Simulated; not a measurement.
`C=CCB(F)F`, charge 0, multiplicity 1.

Problem. Give a relaxed structure at PBE0-D4/def2-TZVP. (An estimate is asked.)

Solution. Computed: 
Cartesian coordinates in Å:
```
C -0.820 -1.071 1.334
C -0.270 0.029 0.841
C 0.706 0.061 -0.288
B 0.260 0.910 -1.523
F 0.805 0.728 -2.713
F -0.648 1.866 -1.435
H -0.577 -2.053 0.941
H -1.534 -1.029 2.148
H -0.547 0.993 1.263
H 1.652 0.515 0.048
H 0.971 -0.949 -0.616
```
This is one stationary point; other conformers may exist.

Wall-clock times of runs on this molecule (11 atoms): PBE0-D4/def2-TZVP relaxation, 33 s; PBE0-D4/def2-TZVP vibrational analysis, 80 s. They ran on 4 threads of AMD EPYC 9R45. The hosts were shared, and the program was a development build.
